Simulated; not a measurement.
Results of a calculation; reference values are marked as such.
All-electron atom: Al+ in [Ne] 3s2. Level of theory: scalar-relativistic Kohn-Sham, PBE, spin-polarised, spherical densities, point nucleus (a radial shooting solver on a logarithmic mesh with Libxc functionals).

Normalised radial functions P(r) = r R(r), r in bohr:

r             1s      2p
0.004897  0.4228  0.0017
0.007075  0.5928  0.0034
0.01014   0.8151  0.0068
0.01465   1.1088  0.0137
0.021     1.4613  0.0268
0.0301    1.8588  0.0518
0.04349   2.2562  0.0992
0.06234   2.5359  0.1811
0.09007   2.5710  0.3193
0.1291    2.2511  0.5218
0.1865    1.5903  0.7893
0.2674    0.8464  1.0567
0.3832    0.3012  1.2231
0.5537    0.0583  1.1704
0.7936    0.0052  0.8851
1.147     0.0001  0.4895
1.644     0.0000  0.1852
2.375     0.0000  0.0400
3.404     0.0000  0.0041
4.879     0.0000  0.0001
7.049     0.0000  0.0000

1s: eigenvalue -1519.6 eV, 0 radial nodes, <r> = 0.120 bohr, 90 % of the charge inside 0.215 bohr. 2p: eigenvalue -77.992 eV, 0 radial nodes, <r> = 0.603 bohr, 90 % of the charge inside 1.02 bohr.

Timing: the run behind this took 0.09 s of wall time on one thread (processor not recorded).
